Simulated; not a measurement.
`C#C[SiH](F)CF` → `C#C[SiH](F)F` + `[CH2]` (triplet) at 700 K and 1 bar (formal loss of a carbene).

Program: an electronic-structure code. Geometries: PBE0-D4/def2-TZVP. ΔE: electronic, gas phase. CBS: MP2 limit from def2 TZ/QZ plus the TZ coupled-cluster correction, frozen cores. This one scheme is used for every species. Triplets are unrestricted, without spin–orbit coupling. Each species was taken in one conformer, which may not be the lowest.

| species | CCSD(T)/CBS energy (Eh) | H − E (kJ/mol) | S (J/(mol·K)) |
| --- | --- | --- | --- |
| `C#C[SiH](F)CF` | -605.22886 | 241.0 | 481.5 |
| `C#C[SiH](F)F` | -566.05448 | 151.4 | 409.5 |
| `[CH2]` (triplet) | -39.09499 | 70.4 | 226.8 |

H − E and S are ideal-gas, rigid-rotor, harmonic terms from PBE0-D4/def2-TZVP, for one conformer and one mirror image of each species, with the whole ground term of open shells counted as degenerate. 1 Eh = 2625.50 kJ/mol, R = 8.31446 J/(mol·K).

Problem. By hand: ΔE, ΔH, ΔS and ΔG.

Solution. ΔE = (-566.05448) + (-39.09499) − (-605.22886) = 0.07939 Eh = 208.4 kJ/mol. Δ(H − E) = 151.4 + 70.4 − 241.0 = -19.2, so ΔH = 189.2 kJ/mol. ΔS = 409.5 + 226.8 − 481.5 = 154.8 J/(mol·K). ΔG = 189.2 − 700 × (154.8)/1000 = 80.8 kJ/mol.

Problem. By hand: the equilibrium constant, and the temperature at which ΔG would vanish if ΔH and ΔS stayed fixed.

Solution. log₁₀ K = −ΔG/(RT ln 10) = -6.0. ΔG = 0 at ΔH/ΔS = 1222 K.

The number of gas molecules changes by +1, which sets the sign of ΔS. A doubt of 5 kJ/mol in ΔE shifts log₁₀ K by 0.4 here. Other conformers and mirror images would add mixing entropy, several J/(mol·K) or more a flexible species. Modes under 60 cm⁻¹, often nearly free rotors, make the harmonic entropy too high. A triplet takes part, so the spin changes. These are equilibria of isolated gas molecules and say nothing of rates. Largest T1 diagnostic: 0.013 (customary marks: 0.02 for closed shells, 0.045 for open ones).

Wall times of runs on species here (3 to 10 atoms): PBE0-D4/def2-TZVP relaxation (3 runs), 2.4 to 26 s each; PBE0-D4/def2-TZVP vibrational analysis (3 runs), 1.9 s to 2.7 min each. They ran on 2 to 4 threads of AMD EPYC 7R13 (where recorded). Some hosts were shared, and the program was a development build.
